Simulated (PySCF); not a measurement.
C$_{3}$H$_{8}$N, charge -1, singlet, at a GFN2-xTB geometry (a state made from the parent by changing its charge) (in this run its highest filled SCF level lies above zero, so its values depend strongly on the basis, on diffuse functions most of all); PySCF with MP2/STO-3G.

The PySCF input:
```python
from pyscf import gto, scf, mp

mol = gto.Mole()
mol.atom = '''
    C    -1.06514247    0.87482569    0.43475673
    C    -0.05631395   -0.08634724   -0.35637564
    C     1.36727898    0.35345142    0.03385904
    N    -0.19281555   -1.43681428   -0.14850170
    H    -0.87820380    1.93179625    0.21920061
    H    -0.95925455    0.70554949    1.50642648
    H    -2.09123350    0.63863292    0.15005314
    H    -0.20006760    0.30094421   -1.46976841
    H     1.52370475    1.42090237   -0.14504011
    H     1.53379266    0.13923126    1.08826481
    H     2.09321071   -0.21361486   -0.54565673
    H    -1.14717516   -1.71732097   -0.43740874
'''
mol.basis = 'sto-3g'
mol.charge = -1
mol.verbose = 4
mol.build()

mf = scf.RHF(mol)
mf.kernel()

pt = mp.MP2(mf)
pt.kernel()
print('E(MP2) = %.10f' % pt.e_tot)
```

What does PySCF print? Leave out banner, timings and long lists.


```
PySCF version 2.14.0

[INPUT] verbose = 4
[INPUT] num. atoms = 12
[INPUT] num. electrons = 34
[INPUT] charge = -1
[INPUT] spin (= nelec alpha-beta = 2S) = 0
[INPUT] symmetry False subgroup None
[INPUT] Mole.unit = angstrom
[INPUT] Symbol           X                Y                Z      unit          X                Y                Z       unit  Magmom
[INPUT]  1 C     -1.065142470000   0.874825690000   0.434756730000 AA   -2.012827551943   1.653180960834   0.821571150511 Bohr   0.0
[INPUT]  2 C     -0.056313950000  -0.086347240000  -0.356375640000 AA   -0.106417942492  -0.163172635212  -0.673452357067 Bohr   0.0
[INPUT]  3 C      1.367278980000   0.353451420000   0.033859040000 AA    2.583782808075   0.667926382139   0.063984312441 Bohr   0.0
[INPUT]  4 N     -0.192815550000  -1.436814280000  -0.148501700000 AA   -0.364368582057  -2.715185481064  -0.280627542032 Bohr   0.0
[INPUT]  5 H     -0.878203800000   1.931796250000   0.219200610000 AA   -1.659564663552   3.650565840962   0.414229119238 Bohr   0.0
[INPUT]  6 H     -0.959254550000   0.705549490000   1.506426480000 AA   -1.812728383243   1.333295303427   2.846733473993 Bohr   0.0
[INPUT]  7 H     -2.091233500000   0.638632920000   0.150053140000 AA   -3.951858577516   1.206841312931   0.283559338731 Bohr   0.0
[INPUT]  8 H     -0.200067600000   0.300944210000  -1.469768410000 AA   -0.378072970399   0.568702135674  -2.777459761437 Bohr   0.0
[INPUT]  9 H      1.523704750000   1.420902370000  -0.145040110000 AA    2.879384672199   2.685116329045  -0.274086084977 Bohr   0.0
[INPUT] 10 H      1.533792660000   0.139231260000   1.088264810000 AA    2.898448059268   0.263108949378   2.056522441902 Bohr   0.0
[INPUT] 11 H      2.093210710000  -0.213614860000  -0.545656730000 AA    3.955594962906  -0.403673581537  -1.031141777726 Bohr   0.0
[INPUT] 12 H     -1.147175160000  -1.717320970000  -0.437408740000 AA   -2.167846869304  -3.245266301272  -0.826582723091 Bohr   0.0

nuclear repulsion = 126.46800133244
number of shells = 20
number of NR pGTOs = 84
number of NR cGTOs = 28
basis = sto-3g
ecp = {}

******** <class 'pyscf.scf.hf.RHF'> ********
method = RHF
initial guess = minao
damping factor = 0
level_shift factor = 0
DIIS = <class 'pyscf.scf.diis.CDIIS'>
diis_start_cycle = 1
diis_space = 8
diis_damp = 0
SCF conv_tol = 1e-09
SCF conv_tol_grad = None
SCF max_cycles = 50
direct_scf = True
direct_scf_tol = 1e-13
Set gradient conv threshold to 3.16228e-05
Initial guess from minao.
init E= -170.855951002064
  HOMO = -0.133456669900339  LUMO = 0.460929649458189  gap/eV = 16.17408
cycle= 1 E= -170.230914488385  delta_E= 0.625  |g|= 0.563  |ddm|= 4.04
  HOMO = 0.297390379953008  LUMO = 0.838034410064428  gap/eV = 14.71167
cycle= 2 E= -170.340967050514  delta_E= -0.11  |g|= 0.117  |ddm|= 0.996
  HOMO = 0.141729848030422  LUMO = 0.841231056342962  gap/eV = 19.03440
cycle= 3 E= -170.346289894643  delta_E= -0.00532  |g|= 0.0309  |ddm|= 0.233
  HOMO = 0.136821700798522  LUMO = 0.832434216972615  gap/eV = 18.92858
cycle= 4 E= -170.34672350868  delta_E= -0.000434  |g|= 0.00791  |ddm|= 0.0583
  HOMO = 0.138516468541572  LUMO = 0.834397629114248  gap/eV = 18.93589
cycle= 5 E= -170.346765354476  delta_E= -4.18e-05  |g|= 0.00189  |ddm|= 0.0216
  HOMO = 0.138189091939441  LUMO = 0.83436943960327  gap/eV = 18.94403
cycle= 6 E= -170.346768193495  delta_E= -2.84e-06  |g|= 0.000278  |ddm|= 0.00679
  HOMO = 0.138146370406057  LUMO = 0.834374649415806  gap/eV = 18.94534
cycle= 7 E= -170.346768248817  delta_E= -5.53e-08  |g|= 7.15e-05  |ddm|= 0.000879
  HOMO = 0.13813574135683  LUMO = 0.834376359607124  gap/eV = 18.94567
cycle= 8 E= -170.346768252728  delta_E= -3.91e-09  |g|= 1.55e-05  |ddm|= 0.000248
  HOMO = 0.138138497081743  LUMO = 0.834376842569475  gap/eV = 18.94561
cycle= 9 E= -170.346768252916  delta_E= -1.89e-10  |g|= 1.93e-06  |ddm|= 6.34e-05
  HOMO = 0.138137912774662  LUMO = 0.834376763107778  gap/eV = 18.94562
Extra cycle  E= -170.346768252919  delta_E= -2.16e-12  |g|= 7.19e-07  |ddm|= 4.02e-06
converged SCF energy = -170.346768252919

******** <class 'pyscf.mp.mp2.RMP2'> ********
nocc = 17, nmo = 28
E(RMP2) = -170.542652889772  E_corr = -0.195884636853766
E(SCS-RMP2) = -170.562004390004  E_corr = -0.215236137085482
E_corr(same-spin) = -0.0228754928527354
E_corr(oppo-spin) = -0.173009144001031
E(MP2) = -170.5426528898
```
